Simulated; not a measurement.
Abridged output of a molecular run:

```
Functional definition: HF
1371 factors; integrals over basis functions are off by at most 1.2e-3 eV
mean field evaluation 1: about -60932.5667 eV, gradient 4.6e1 eV
mean field evaluation 2: about -60932.6420 eV, gradient 4.6e1 eV
mean field evaluation 4: about -60937.2094 eV, gradient 3.9e0 eV
mean field evaluation 8: about -60937.2663 eV, gradient 4.3e-4 eV
mean field -60937.26631272 eV, -2239.4032322297 hartree, gradient 4.9e-7 eV, S^2 0.000000; 0 other end points of the search recorded, 0 dependent functions left out
14 core orbitals not correlated: weight in the atoms' cores, before any rotation towards them, 1.000 or more for the frozen orbitals, at most 0.000 for the correlated occupied ones
reference -60937.26631272 eV, -2239.4032322297 hartree; 23, 23 occupied and 100, 100 virtual orbitals, 1371 factors
second order -27.69516019 eV of doubles, -0.00000000 eV of singles
cycle   1  -27.70681061 eV  change   -1.2e-2 eV  update   1.3e-1
cycle   2  -28.41458279 eV  change   -7.1e-1 eV  update   3.8e-2
cycle   3  -28.59197849 eV  change   -1.8e-1 eV  update   2.1e-2
cycle   4  -28.58654491 eV  change    5.4e-3 eV  update   4.9e-3
cycle   5  -28.58339332 eV  change    3.2e-3 eV  update   2.2e-3
cycle   6  -28.58351942 eV  change   -1.3e-4 eV  update   6.0e-4
cycle   7  -28.58330665 eV  change    2.1e-4 eV  update   2.1e-4
cycle   8  -28.58323748 eV  change    6.9e-5 eV  update   6.0e-5
cycle   9  -28.58323267 eV  change    4.8e-6 eV  update   2.2e-5
perturbative correction -0.73137460 eV, -0.0268775206 hartree
Total energy: -60966.58091998 eV, -2240.4805241765 hartree
```

Its atoms:

Z-matrix (Å, degrees):
```
C
C 1 1.525
H 1 1.093 2 111.6
H 1 1.092 2 112.4 3 -121.0
H 1 1.095 2 110.0 3 118.8
C 2 1.524 1 112.7 3 -59.8
Ga 2 1.962 1 111.4 3 66.5
H 2 1.097 1 108.5 3 179.9
H 6 1.095 2 110.0 1 -58.9
H 6 1.092 2 112.4 1 -179.1
H 6 1.093 2 111.6 1 60.0
F 7 1.751 2 124.8 1 -151.6
F 7 1.751 2 124.7 1 28.9
```

Problem. Which basis set was used?
A. cc-pV(Q+d)Z
B. def2-QZVPP
C. cc-pV(T+d)Z
D. def2-SVP

Solution. D. It gives 137 functions.

Problem. Write the keys of the input that set method, charge and spin (a neutral closed shell needs none for the last two).

Solution. 
```yaml
correlation: {method: ccsd_t}
```

Wall time of a run on this molecule (13 atoms): CCSD(T)/def2-SVP single point, 28 s. It ran on 4 threads of Arm Neoverse V1. The host was shared, and the program was a development build.
